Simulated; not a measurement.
C3H6CuNS⁺, that is Cu(NCMe)(SMe) with one electron fewer. Charge 1, multiplicity 2. Geometry r2SCAN-D4/def2-SVP, that of the neutral singlet; atoms count from 1.

Cartesian coordinates in Å:
```
Cu 0.664 0.618 0.652
N -0.232 0.585 -0.928
C -0.808 0.563 -1.941
C -1.520 0.539 -3.200
H -1.258 1.429 -3.794
H -2.608 0.538 -3.028
H -1.251 -0.360 -3.776
S 1.739 0.725 2.485
C 1.367 -0.905 3.246
H 0.291 -1.041 3.435
H 1.888 -0.947 4.216
H 1.728 -1.745 2.633
```

Problem. Estimate the Mulliken populations from the PBE0/def2-TZVP orbitals of the program.

Solution. 
```tsv
atom	charge (e)	spin (α − β)	d electrons
Cu1	0.09	0.08	9.75
N2	0.07	-0.01	–
C3	0.05	0.01	–
C4	-0.24	0.00	–
H5	0.21	0.00	–
H6	0.21	0.00	–
H7	0.21	0.00	–
S8	0.19	0.90	–
C9	-0.36	-0.03	–
H10	0.19	0.03	–
H11	0.20	0.00	–
H12	0.19	0.03	–
```
Mulliken values and Mayer orders depend strongly on the basis.

Problem. Where does the spin sit?

Solution. Summed by element: Cu 0.08, N -0.01, C -0.03, H 0.06, S 0.90, of 1 unpaired in all. Largest on single atoms: S8 0.90, Cu1 0.08, C9 -0.03.

Problem. And the Mayer bond orders between bonded heavy atoms (over 0.3)?

Solution. Cu1–N2 0.85 (1.82 Å); Cu1–S8 1.02 (2.13 Å); N2–C3 2.56 (1.17 Å); C3–C4 1.01 (1.45 Å); S8–C9 0.98 (1.84 Å).
